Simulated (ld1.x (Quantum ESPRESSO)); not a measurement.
## How hard is this Eu PAW potential?

ld1.x (Quantum ESPRESSO) 7.5 input, shortened:

```
&input
   title='Eu', zed=63., rel=1, dft='PZ', iswitch=3,
   config='[Xe] 4f7 5d0 6s2 6p0'
 /
 &inputp
   pseudotype=3, lpaw=.true., tm=.true., lloc=-1, rcloc=3.05,
   nlcc=.true., new_core_ps=.true.,
   which_augfun='BESSEL', rmatch_augfun=1.05
 /
8
5S  1  0   2.00   0.00  1.75  2.00  0.0
6S  2  0   2.00   0.00  1.75  2.00  0.0
5P  2  1   6.00   0.00  2.65  2.80  0.0
6P  3  1   0.00   0.00  2.65  2.80  0.0
5D  3  2   0.00   0.00  3.10  4.30  0.0
5D  3  2   0.00   1.70  3.10  4.30  0.0
4F  4  3   7.00   0.00  1.40  1.65  0.0
4F  4  3   0.00   0.60  1.40  1.65  0.0
 &test
   configts(1)='4f7 5s2 5p6 5d0 6s2 6p0'
 /
```

The pseudo-atom Hamiltonian at the reference potential is diagonalised in spherical Bessel functions j_l(qr) that vanish at 20 bohr, with q² up to the cutoff. All-electron valence levels (Ry): 5s -3.2918, 6s -0.2770, 5p -1.7544, 6p -0.0915, 5d -0.1261, 4f -0.2142.

How do the lowest levels (Ry) of each channel move with the cutoff, and are there ghosts?

| cutoff (Ry) | s #1 | s #2 | p #1 | p #2 | p #3 | d #1 | f #1 | f #2 | Σ f·Δε (mRy) |
| --- | --- | --- | --- | --- | --- | --- | --- | --- | --- |
| 8 | -3.2582 | -0.2685 | -1.7500 | -0.0732 | 0.0561 | -0.1261 | 0.0950 | 0.2017 | 2275.4 |
| 12 | -3.2893 | -0.2750 | -1.7541 | -0.0829 | 0.0522 | -0.1261 | 0.0949 | 0.2010 | 2175.0 |
| 15 | -3.2913 | -0.2761 | -1.7543 | -0.0904 | 0.0494 | -0.1261 | 0.0948 | 0.1994 | 2167.3 |
| 21 | -3.2916 | -0.2769 | -1.7544 | -0.0913 | 0.0490 | -0.1261 | 0.0908 | 0.1119 | 2136.3 |
| 30 | -3.2918 | -0.2770 | -1.7544 | -0.0915 | 0.0490 | -0.1261 | -0.1434 | 0.0953 | 495.8 |
| 40 | -3.2918 | -0.2771 | -1.7544 | -0.0915 | 0.0489 | -0.1261 | -0.2030 | 0.0952 | 79.0 |
| 45 | -3.2918 | -0.2771 | -1.7544 | -0.0915 | 0.0489 | -0.1261 | -0.2118 | 0.0952 | 17.4 |
| 55 | -3.2918 | -0.2771 | -1.7544 | -0.0915 | 0.0489 | -0.1261 | -0.2134 | 0.0952 | 6.0 |
| 70 | -3.2918 | -0.2771 | -1.7544 | -0.0915 | 0.0489 | -0.1261 | -0.2139 | 0.0951 | 2.8 |
| 80 | -3.2918 | -0.2771 | -1.7544 | -0.0915 | 0.0489 | -0.1261 | -0.2141 | 0.0951 | 0.8 |
| 100 | -3.2918 | -0.2771 | -1.7544 | -0.0915 | 0.0489 | -0.1261 | -0.2142 | 0.0951 | 0.6 |
| 400 | -3.2918 | -0.2771 | -1.7544 | -0.0915 | 0.0489 | -0.1261 | -0.2143 | 0.0951 | 0.0 |

Result: no extra level below or beside the all-electron valence levels (s, p, d, f tested); 10 mRy is reached at 50 Ry and 1 mRy at 80 Ry.

Test run stopped at test 3 of 9 (negative rho).

Time and hardware: the run behind this took 5.1 s on one thread (processor not recorded).
